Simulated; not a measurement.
Values are calculated unless marked as measured or tabulated.
Np4+, configuration [Rn] 5f3.

Code: a radial shooting solver on a logarithmic mesh with Libxc functionals. Model: scalar-relativistic Kohn-Sham, exchange-only PBE, spin-polarised, spherical densities, point nucleus; open shells are filled with parallel spins first (spin-orbit coupling, left out, can overturn this in heavy ions).

Energy parts (eV):
part                   energy
total              -782574.73
kinetic             926236.30
electron-nucleus  -1982999.63
Hartree             287093.89
exchange            -12905.30

Orbitals (lengths in bohr, moments of r in powers of bohr):
| orbital | occ. | eigenvalue (eV) | <r^2> | <1/r> | <r> | <r^4> |
|---|---|---|---|---|---|---|
| 1s down | 1 | -119269.7 | 0.0002532 | 125.5 | 0.01341 | 1.841e-07 |
| 1s up | 1 | -119269.7 | 0.0002532 | 125.5 | 0.01341 | 1.841e-07 |
| 2s up | 1 | -22424.47 | 0.003780 | 29.57 | 0.05633 | 0.00002509 |
| 2s down | 1 | -22424.47 | 0.003780 | 29.57 | 0.05633 | 0.00002509 |
| 2p up | 3 | -18550.28 | 0.003405 | 24.49 | 0.05269 | 0.00002317 |
| 2p down | 3 | -18550.27 | 0.003405 | 24.49 | 0.05269 | 0.00002317 |
| 3s up | 1 | -5711.332 | 0.02422 | 10.88 | 0.1454 | 0.0008850 |
| 3s down | 1 | -5711.008 | 0.02422 | 10.88 | 0.1454 | 0.0008849 |
| 3p up | 3 | -4639.518 | 0.02611 | 9.457 | 0.1500 | 0.001067 |
| 3p down | 3 | -4639.180 | 0.02611 | 9.458 | 0.1500 | 0.001067 |
| 3d up | 5 | -3729.092 | 0.02177 | 8.764 | 0.1365 | 0.0008248 |
| 3d down | 5 | -3728.831 | 0.02176 | 8.764 | 0.1365 | 0.0008247 |
| 4s up | 1 | -1493.920 | 0.1116 | 4.751 | 0.3145 | 0.01779 |
| 4s down | 1 | -1493.706 | 0.1116 | 4.750 | 0.3145 | 0.01779 |
| 4p up | 3 | -1144.175 | 0.1308 | 4.163 | 0.3394 | 0.02491 |
| 4p down | 3 | -1143.996 | 0.1308 | 4.163 | 0.3394 | 0.02490 |
| 4d up | 5 | -798.8414 | 0.1425 | 3.760 | 0.3520 | 0.03122 |
| 4d down | 5 | -798.6450 | 0.1425 | 3.760 | 0.3520 | 0.03119 |
| 4f up | 7 | -434.7994 | 0.1411 | 3.418 | 0.3474 | 0.03539 |
| 4f down | 7 | -434.4824 | 0.1410 | 3.419 | 0.3473 | 0.03531 |
| 5s up | 1 | -364.2802 | 0.4758 | 2.148 | 0.6526 | 0.3168 |
| 5s down | 1 | -363.1357 | 0.4743 | 2.153 | 0.6516 | 0.3147 |
| 5p up | 3 | -255.6568 | 0.6065 | 1.850 | 0.7353 | 0.5240 |
| 5p down | 3 | -254.1145 | 0.6039 | 1.855 | 0.7338 | 0.5197 |
| 5d up | 5 | -142.8811 | 0.8378 | 1.540 | 0.8595 | 1.054 |
| 5d down | 5 | -140.9272 | 0.8341 | 1.545 | 0.8574 | 1.047 |
| 6s up | 1 | -86.5020 | 2.204 | 0.9392 | 1.407 | 6.849 |
| 6s down | 1 | -84.4402 | 2.229 | 0.9330 | 1.414 | 7.029 |
| 6p up | 3 | -58.9302 | 3.203 | 0.7641 | 1.693 | 14.76 |
| 6p down | 3 | -57.3430 | 3.269 | 0.7547 | 1.710 | 15.42 |
| 5f up | 3 | -40.9991 | 1.928 | 1.027 | 1.273 | 6.915 |
| 5f down | 0 | -38.9151 | 1.987 | 1.019 | 1.289 | 7.510 |

The highest occupied level is 5f up at -40.999 eV. Summed over all electrons, <r^2> = 47.43 bohr^2, which gives a Langevin (diamagnetic) susceptibility term of -37.6 x 10^-6 cm^3/mol. For comparison, the ionisation energy in NIST's Atomic Spectra Database is 48 eV (theoretical). In exact Kohn-Sham theory the highest level is minus the ionisation energy, but local and semilocal functionals leave it too shallow, through self-interaction and a potential that decays too fast; potentials with the right tail come closer. Spin moment in Bohr magnetons: 3. The density falls to 0.001 e/bohr^3 at r = 3.42 bohr.

Cost: the run behind this took 0.34 s of wall time on one thread (processor not recorded).
